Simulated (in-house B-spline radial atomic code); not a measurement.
Pa⁸⁺. Computed with a B-spline radial atomic code. Model: all-electron spherical atom, spin shells full or empty, radial basis limit, no spin-orbit coupling, Breit or QED, empty-state partial waves extrapolated as (l+1/2)^-4, RPA, G0W0 and static COHSEX of the highest shell as one setting changes (uncorrelated shells keep exact exchange).

Empty levels are discrete states of a finite basis, so the steps are uneven.

Without the two-electron picture change, core correlation of heavy ions comes too large.

Given: element Pa; charge 8; filled core Xe; hamiltonian one-electron scalar X2C; mean-field start Hartree-Fock; highest l of empty states 9; nuclear rms radius 5.6995 fm; lowest nl shells left uncorrelated 11; highest mean-field shell 6p up; box radius 7.7 bohr.

Shell: 4f 7 7, 5d 5 5, 6s 1 1, 6p 3 0 (electrons up and down).

```json
{"highest empty level kept (hartree)": "27", "RPA correlation energy (hartree)": "-0.99713", "G0W0 level (eV)": "-118.65", "G0W0 minus most complete (meV)": "93.6", "COHSEX level (eV)": "-120.17", "linearised minus solved G0W0 (meV)": "-0.1"}
{"highest empty level kept (hartree)": "54", "RPA correlation energy (hartree)": "?", "G0W0 level (eV)": "?", "G0W0 minus most complete (meV)": "?", "COHSEX level (eV)": "?", "linearised minus solved G0W0 (meV)": "?"}
{"highest empty level kept (hartree)": "94.5", "RPA correlation energy (hartree)": "-1.1302", "G0W0 level (eV)": "-118.73", "G0W0 minus most complete (meV)": "14.2", "COHSEX level (eV)": "-120.39", "linearised minus solved G0W0 (meV)": "-0.1"}
{"highest empty level kept (hartree)": "162", "RPA correlation energy (hartree)": "?", "G0W0 level (eV)": "?", "G0W0 minus most complete (meV)": "?", "COHSEX level (eV)": "?", "linearised minus solved G0W0 (meV)": "?"}
{"highest empty level kept (hartree)": "270", "RPA correlation energy (hartree)": "-1.146", "G0W0 level (eV)": "-118.74", "G0W0 minus most complete (meV)": "2", "COHSEX level (eV)": "-120.43", "linearised minus solved G0W0 (meV)": "-0.1"}
{"highest empty level kept (hartree)": "486", "RPA correlation energy (hartree)": "-1.1476", "G0W0 level (eV)": "-118.74", "G0W0 minus most complete (meV)": "0.7", "COHSEX level (eV)": "-120.44", "linearised minus solved G0W0 (meV)": "-0.1"}
{"highest empty level kept (hartree)": "810", "RPA correlation energy (hartree)": "-1.1482", "G0W0 level (eV)": "-118.75", "G0W0 minus most complete (meV)": "0.3", "COHSEX level (eV)": "-120.44", "linearised minus solved G0W0 (meV)": "-0.1"}
{"highest empty level kept (hartree)": "1620", "RPA correlation energy (hartree)": "-1.1485", "G0W0 level (eV)": "-118.75", "G0W0 minus most complete (meV)": "0.1", "COHSEX level (eV)": "-120.44", "linearised minus solved G0W0 (meV)": "-0.1"}
{"highest empty level kept (hartree)": "3240", "RPA correlation energy (hartree)": "-1.1485", "G0W0 level (eV)": "-118.75", "G0W0 minus most complete (meV)": "0", "COHSEX level (eV)": "-120.44", "linearised minus solved G0W0 (meV)": "-0.1"}
{"highest empty level kept (hartree)": "6750", "RPA correlation energy (hartree)": "-1.1486", "G0W0 level (eV)": "-118.75", "G0W0 minus most complete (meV)": "0", "COHSEX level (eV)": "-120.44", "linearised minus solved G0W0 (meV)": "-0.1"}
{"highest empty level kept (hartree)": "16200", "RPA correlation energy (hartree)": "-1.1486", "G0W0 level (eV)": "-118.75", "G0W0 minus most complete (meV)": "0", "COHSEX level (eV)": "-120.44", "linearised minus solved G0W0 (meV)": "-0.1"}
{"highest empty level kept (hartree)": "54000", "RPA correlation energy (hartree)": "-1.1486", "G0W0 level (eV)": "-118.75", "G0W0 minus most complete (meV)": "0", "COHSEX level (eV)": "-120.44", "linearised minus solved G0W0 (meV)": "-0.1"}
```

Q: What follows for highest empty level kept = 54?

A: RPA correlation energy -1.089 hartree; G0W0 level -118.71 eV; G0W0 minus most complete 35.9 meV; COHSEX level -120.33 eV; linearised minus solved G0W0 -0.1 meV.

Q: What follows for highest empty level kept = 162?

A: RPA correlation energy -1.1422 hartree; G0W0 level -118.74 eV; G0W0 minus most complete 5 meV; COHSEX level -120.42 eV; linearised minus solved G0W0 -0.1 meV.

Time and hardware: 12 timed runs behind this took 2.3 to 3 s of wall time each (median 2.8 s), on one thread of Arm Neoverse N1. The hosts were shared with other jobs.
